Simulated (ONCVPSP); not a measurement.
# Ho: ONCV pseudisation with PBE, scalar-relativistic reference atom.

* Element: holmium (Ho)
* Generator: ONCVPSP 4.0.1
* Type: optimised norm-conserving Vanderbilt (ONCV)
* Functional: PBE
* Relativity: scalar-relativistic
* Frozen core: [Kr] 4d10
* Valence charge: 21
* Reference configuration: 4f11 5s2 5p6 6s2
* Partial waves: 5s+6s: rc 2.40 bohr, ncon 4, nbas 9, qcut 4.9 1/bohr, 3 projectors, debl 0.4 Ha; 5p: rc 0.60 bohr, ncon 3, nbas 8, qcut 11.6 1/bohr, 1 projector; d scattering state at 0.05 Ha: rc 2.10 bohr, ncon 4, nbas 9, qcut 4.1 1/bohr, 2 projectors, debl 1.2 Ha; 4f: rc 1.35 bohr, ncon 5, nbas 9, qcut 14 1/bohr, 2 projectors, debl 1 Ha
* Local potential: polynomial inside 0.60 bohr (lpopt 1, dvloc0 0 Ha)
* Core correction: Teter function, fcfact 1.5, rcfact 1.2

All-electron outer shells of the reference configuration (PBE, scalar-relativistic, ld1.x):

```tsv
shell	level (eV)	outermost node (bohr)	outermost maximum (bohr)
5s	-50.38	0.61	1.14
5p	-25.87	0.66	1.29
6s	-3.79	1.55	3.43
4f	-3.14	–	0.53
```

Q: Is a potential produced?

A: No. ONCVPSP 4.0.1 stopped with "oncvpsp: lschvkbb ERROR 2 1 100": the bound-state solver with the separable projectors failed. The 5p radius of 0.60 bohr lies inside the outermost node of the all-electron wave at 0.66 bohr.

Timing: the ONCVPSP run behind this lasted 2.4 s of wall time on one thread (processor not recorded).
